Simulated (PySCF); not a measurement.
A survey of 31P NMR shifts

[PySCF: shielding tensors at PBE0/pcSseg-1 (GIAO); structure optimised with GFN2-xTB; isolated molecule; non-relativistic; a single conformation; fast rotation and ring inversion assumed for equivalent nuclei]

Shieldings were converted by a linear fit to measured shifts: 31P (scatter 18.1 ppm rms vs H3PO4, solution or neat liquid). A few per cent of atoms miss by over 2 rms, more outside the fitted compound classes.

(1) Give the 31P shifts of `C=C[Si@H]1[SiH2][Si@H](P)[SiH2]1`, `PP1CC=CC1`.

(2) Order these by 31P shift, lowest first.
A. Cn1ccpc1[SiH3]
B. N#C[C@H]1C[Si@H](P)C1
C. C[C@@H]1[C@H]([SiH3])[P@@]1(=O)C(F)(F)F
D. Cc1cpcc(C)c1C#N

## Answers

(1) 
| compound | environment | δ (ppm) |
| --- | --- | --- |
| C=C[Si@H]1[SiH2][Si@H](P)[SiH2]1 | phosphorus bonded to Si, 2 H | -235.0 |
| [PH2:1][P:2]1[CH2:3][CH:4]=[CH:5][CH2:6]1 | P2: phosphorus bonded to 2 C, P, in a 5-membered ring | -43.8 |
| [PH2:1][P:2]1[CH2:3][CH:4]=[CH:5][CH2:6]1 | P1: phosphorus bonded to P, 2 H | -166.2 |

(2) B (-242.6 ppm, phosphorus bonded to Si, 2 H), C (-44.7 ppm, phosphorus bonded to 3 C, O, in a 3-membered ring), A (163.5 ppm, phosphorus bonded to 2 C, in a 5-membered ring), D (223.6 ppm, phosphorus bonded to 2 C, in a 6-membered ring).

Run times: 6 timed runs behind this (PBE0/pcSseg-1 NMR shielding; inputs of 14 to 18 atoms) needed 19 to 54 s of wall time each (median 36 s), on one thread of various AMD EPYC and Arm Neoverse processors (where recorded). Some hosts were shared with other jobs.
